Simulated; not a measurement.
## A barrier at the coupled-cluster level

Start structure (GeSi4H14O, singlet), relaxed at PBE0-D4/def2-TZVP:

```csv
atom,x (Å),y (Å),z (Å)
Ge1,-0.6836,0.9633,3.2659
H2,0.7618,0.8501,3.7659
H3,2.0568,0.0738,0.9243
O4,1.2307,0.4949,0.6794
Si5,0.4422,-0.1123,-0.6606
Si6,1.7482,0.0954,-2.6021
Si7,-1.5214,1.1270,-0.9538
Si8,-0.1040,-2.3828,-0.4097
H9,-1.1000,-0.3400,2.5715
H10,-0.8169,2.1419,2.2949
H11,-1.6103,1.1987,4.4710
H12,1.0396,-0.5472,-3.7425
H13,3.0622,-0.5843,-2.4199
H14,2.0047,1.5226,-2.9378
H15,-2.5302,0.8393,0.0997
H16,-1.2326,2.5859,-0.9698
H17,-2.0893,0.7344,-2.2737
H18,-0.7354,-2.8717,-1.6666
H19,1.1247,-3.1881,-0.1564
H20,-1.0472,-2.6010,0.7203
```

The step: Si₄H₁₀O ([OH][Si]([SiH3])([SiH3])[SiH3]) + GeH₄ → GeSi₄H₁₂O ([SiH3][Si]([SiH3])([SiH3])[O][GeH3]) + H₂; bonds formed: Ge1–O4, H2–H3; bonds broken: Ge1–H2, H3–O4. Program: an electronic-structure code. Basis: def2-TZVPP and def2-QZVPP. Cores are frozen in the correlated methods. Filled d shells of the heavier atoms are correlated. The def2 sets are not built for correlating such inner shells, so the correlated values are less sure here. Extrapolation: Hartree–Fock as exp(−7.88 √X), correlation as X^−2.97. Energies below are by CCSD(T) at an estimated basis limit (MP2 extrapolated from triple and quadruple zeta, plus CCSD(T) − MP2 in triple zeta).

(1) What are the electronic barrier and the energy of the step, from the start structure to the end structure? (To be estimated.)

T1 diagnostic: at most 0.015.

Answers

(1) The calculation gives: Barrier 48.18 kcal/mol; step energy -2.93 kcal/mol (downhill); reverse barrier, their difference, 51.10 kcal/mol. Barrier and step energy count from the start structure, the reverse barrier from the end structure.

The saddle point: One imaginary mode of 1330i cm⁻¹.
| pair | start (Å) | saddle (Å) | end (Å) |
| --- | --- | --- | --- |
| Ge1–O4 | 3.25 | 2.03 | 1.78 |
| H2–H3 | 3.22 | 1.09 | 0.75 |
| Ge1–H2 | 1.53 | 1.87 | 4.15 |
| H3–O4 | 0.96 | 1.14 | 2.66 |

Zero-point energy (harmonic, PBE0-D4): ZPE is 75.30 kcal/mol at the start and 72.55 kcal/mol at the saddle, so the barrier goes from 48.18 to 45.43 kcal/mol.

Labels in which every atom is bracketed show which atoms are joined, not bond orders.

For scale, one of the runs: CCSD(T)/def2-TZVPP, 443 basis functions, launched by `dft run in.yaml --threads 4 --pin off --events-out ev --progress --plain --max-ram 41984MiB --backend cuda --devices 0, --max-vram 37GiB`. The run took 43 s on 4 CPU threads of an AMD EPYC 7R13 and a share of one NVIDIA H100 (shared host), with 1.9 GiB of host memory at its peak.
